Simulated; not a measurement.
A set of 12 reactions (redistribution), with CCSD(T)/CBS values in kJ/mol:

| reaction | ΔE |
| --- | --- |
| `[NH2][Sn][Cl]` + `CC[Si](N)(O)Cl` → `C[CH2][Sn][NH2]` + `N[Si](O)(Cl)Cl` | 79.4 |
| `O[SiH](O)[SiH](Cl)Cl` + `OBCl` → `O[SiH](O)[SiH2]Cl` + `OB(Cl)Cl` | 32.3 |
| `[SiH3]B(Cl)Cl` + `[CH3][Y]([OH])[F]` → `CB([SiH3])Cl` + `[OH][Y]([F])[Cl]` | -179.2 |
| `[F][SnH2][Br]` + `CC(=N)C[SiH3]` → `[CH3][SnH]([F])[Br]` + `N=CC[SiH3]` | -22.9 |
| `C[NH][GeH]([OH])[Cl]` + `C[O][SnH]([F])[Cl]` → `[OH][GeH]([Cl])[Cl]` + `C[NH][SnH]([F])[O]C` | 36.9 |
| `C[S][Al]([CH3])[F]` + `CO[Si](OC)(OC)OC` → `C[O][Al]([CH3])[F]` + `CO[Si](OC)(OC)SC` | 20.3 |
| `[NH2][Sn][Cl]` + `O=C(S)N[SiH3]` → `[SH][Sn][Cl]` + `NC(=O)N[SiH3]` | -83.0 |
| `C[CH](C)[Ga]([OH])[SH]` + `CC(C)O[SiH3]` → `CC(C)[O][Ga]([SH])[CH](C)C` + `O[SiH3]` | 5.5 |
| `CN[SiH2]O` + `[SiH3][GaH2]` → `CN[SiH2][GaH2]` + `O[SiH3]` | 30.0 |
| `C=NBCCl` + `C[CH]([SiH3])[AlH][NH2]` → `C=N[BH][AlH][NH2]` + `CC([SiH3])CCl` | 50.7 |
| `FB1B[SiH2]1` + `NB(S)S` → `NB1B[SiH2]1` + `FB(S)S` | -2.8 |
| `O[SiH](O)[SiH](Cl)Cl` + `O[SiH2]C[SiH](O)Cl` → `O[SiH](Cl)[SiH](Cl)Cl` + `O[SiH2]C[SiH](O)O` | 7.3 |

Gas-phase electronic energies from the program, PBE0-D4/def2-TZVP geometries. CBS: MP2 limit from def2 TZ/QZ plus the TZ coupled-cluster correction, frozen cores. This one scheme is used for every species. DFT in def2-TZVPP. B3LYP here is the variant with VWN-RPA as its local correlation; programs differ in this. def2 core potentials past Kr. For Br, Ga, Ge, Sn, Y outer-core shells are correlated without core-valence functions, which leaves a few kJ/mol of doubt a bond. Scalar relativity is left out up to krypton. Each species was taken in one conformer, which may not be the lowest.

(1) Give the mean, mean absolute and largest difference (level minus CCSD(T)/CBS, kJ/mol) for: r2SCAN-D4, B3LYP-D4, ωB97M-V, B2PLYP, r2SCAN, PBE0, B3LYP, MP2/def2-TZVPP, CCSD/def2-TZVPP, HF/def2-QZVPP, MP2/def2-QZVPP, HF/CBS(def2), MP2/CBS(def2), CCSD/CBS(def2). (An estimate is asked.)

The largest T1 diagnostic in the set is 0.017, for `C=N[BH][AlH][NH2]` (customary mark 0.02).

CCSD(T)/CBS is a level of theory with its own doubt, and the functionals carry their triple-zeta basis error, so these figures describe this set and don't rank the functionals.

## Answers

(1) Computed: 
```tsv
level	mean	mean absolute	largest
r2SCAN-D4	-0.4	3.0	6.5
B3LYP-D4	-0.5	3.0	8.4
ωB97M-V	0.8	2.8	7.4
B2PLYP	-0.4	1.9	-5.5
r2SCAN	-0.3	3.2	6.1
PBE0	-1.1	4.3	-13.2
B3LYP	-0.5	3.5	9.9
MP2/def2-TZVPP	-0.8	2.6	-6.2
CCSD/def2-TZVPP	-0.9	2.4	-4.8
HF/def2-QZVPP	0.0	10.0	-27.2
MP2/def2-QZVPP	-0.2	1.9	5.2
HF/CBS(def2)	0.0	10.0	-27.3
MP2/CBS(def2)	0.1	1.9	5.7
CCSD/CBS(def2)	0.0	1.7	-4.5
```

Wall-clock times of runs on species here (4 to 24 atoms): PBE0-D4/def2-TZVPP single point (45 runs), 0.95 to 9.5 s each on 2 to 6 threads, plus one NVIDIA H100 GPU for 9 of the runs; B97M-V/def2-TZVPP single point (30 runs), 2.3 to 20 s each on 2 to 6 threads, plus one NVIDIA H100 GPU for 3 of the runs; CCSD(T)/def2-QZVPP single point (5 runs), 6 s to 4.8 min each on 2 threads, plus one NVIDIA H100 GPU for 4 of the runs; PBE0-D4/def2-TZVP vibrational analysis (27 runs), 22 s to 7.9 min each on 2 to 4 threads, plus one NVIDIA H100 GPU for 2 of the runs. They ran on various AMD EPYC, Arm Neoverse and Intel Xeon processors (where recorded). Some hosts and some GPUs were shared, so the times are rough. The program was a development build.
